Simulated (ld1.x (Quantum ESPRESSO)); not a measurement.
**Fr (Z = 87), TM: configuration errors across variants**

- Element: francium (Fr)
- Generator: ld1.x (Quantum ESPRESSO) 7.5
- Type: norm-conserving Troullier–Martins (Kleinman–Bylander form)
- Functional: PBE
- Relativity: non-relativistic
- Frozen core: [Rn]
- Valence charge: 1
- Reference configuration: 6d0 7s0.75 7p0.25
- Partial waves: 7s (bound): rc 3.25 bohr; 7p (bound): rc 4.20 bohr; 6d (bound, empty): rc 4.20 bohr
- Local potential: the d channel
- Core correction: none

All-electron excitation energies from the reference (eV): (1) 6d0 7s1 7p0 -0.288; (2) 6d0 7s0.5 7p0 1.078; (3) 6d0 7s0 7p1 0.872; (4) 6d1 7s0 7p0 0.885; (5) 6d0.5 7s0.5 7p0 0.295.

A true bound ghost makes a file unfit for plane-wave use even where its test errors are small: the radial tests pick states by their node count and pass the ghost by.

Errors AE − PS in meV (a dash: test not solved or not reliable):

| change | (1) | (2) | (3) | (4) | (5) | bound ghosts |
| --- | --- | --- | --- | --- | --- | --- |
| base | +4.0 | +4.1 | +323 | +359 | +101 | s |
| core correction a·sin(br)/r model core inside 1.92 bohr | -0.9 | -2.3 | +4.5 | -13 | -6.1 | s |
| core correction a·sin(br)/r model core inside 2.18 bohr | -0.8 | -2.3 | +4.6 | -13 | -6.1 | s |
| core correction a·sin(br)/r model core inside 2.58 bohr | -0.8 | -2.2 | +4.9 | -13 | -6.1 | s |
| core correction a·sin(br)/r model core inside 2.92 bohr | -0.7 | -2.2 | +5.3 | -12 | -6.0 | s |
| core correction a·sin(br)/r model core inside 3.54 bohr | -0.4 | -1.9 | +8.4 | -5.4 | -4.2 | s |
| core correction a·sin(br)/r model core inside 3.94 bohr | +0.1 | -1.3 | +14 | +5.4 | -1.4 | s |

Q: Give the same row for: core correction a·sin(br)/r model core inside 1.52 bohr.

A: -0.9, -2.3, +4.3, -13, -6.1; bound ghosts: s.

Time and hardware: 8 timed runs behind this needed 2.4 to 4.2 s of wall time each (median 2.5 s), on one thread (processor not recorded).
